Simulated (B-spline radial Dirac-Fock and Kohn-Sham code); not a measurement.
## Scattering functions of Lr²⁶⁺

System: Lr²⁶⁺ in the configuration [Xe] 4f14 5d9.

Input of the calculation (task.json; shells as n, l, electrons):

```json
{"items": [{
  "Z": 103,
  "q": 26,
  "cfg": [[1, 0, 2], [2, 0, 2], [2, 1, 6], [3, 0, 2], [3, 1, 6], [3, 2, 10], [4, 0, 2], [4, 1, 6], [4, 2, 10], [4, 3, 14], [5, 0, 2], [5, 1, 6], [5, 2, 9]],
  "A": 266,
  "rrms": 5.9465,
  "do": ["scatter"],
  "s": [0.0, 0.09, 0.1, 0.12, 0.15, 0.18, 0.21, 0.25, 0.31, 0.37, 0.44, 0.53, 0.63, 0.76, 0.91, 1.09, 1.3, 1.56, 1.87, 2.24, 2.69, 3.22, 3.86],
  "pz": [0, 0.1, 0.13, 0.18, 0.24, 0.32, 0.43, 0.57, 0.76, 1.0, 1.4, 1.8, 2.4, 3.2, 4.3, 5.7, 7.7, 10.0, 14.0, 18.0, 24.0],
  "hv_scatter": [1000, 2000, 5000, 8047.8, 10000, 30000, 100000, 1000000]
}]}
```

Launch: `python xray_run.py task.json out`

These are calculated numbers from a radial B-spline solver; the model is relativistic Hartree-Fock (Dirac-Fock) wave functions, averaged over the configuration. f₀ is the Fourier transform of the spherical electron density, S the Waller-Hartree incoherent function, and s = sin θ/λ.

```tsv
s (Å⁻¹)	f₀	S
0	77.000	0.000
0.09	76.386	0.496
0.1	76.244	0.610
0.12	75.916	0.871
0.15	75.319	1.341
0.18	74.602	1.896
0.21	73.772	2.527
0.25	72.502	3.466
0.31	70.295	5.037
0.37	67.794	6.729
0.44	64.615	8.770
0.53	60.313	11.394
0.63	55.522	14.233
0.76	49.671	17.782
0.91	43.809	21.696
1.09	38.131	26.077
1.3	32.986	30.570
1.56	27.962	35.145
1.87	23.127	39.578
2.24	18.768	44.094
2.69	15.397	48.907
3.22	13.134	53.719
3.86	11.177	58.189
```

f₀ starts at the number of electrons, 77, and has fallen to half at s ≈ 1.08 Å⁻¹. The sum of ⟨r²⟩ over the electrons is 10.36 bohr².
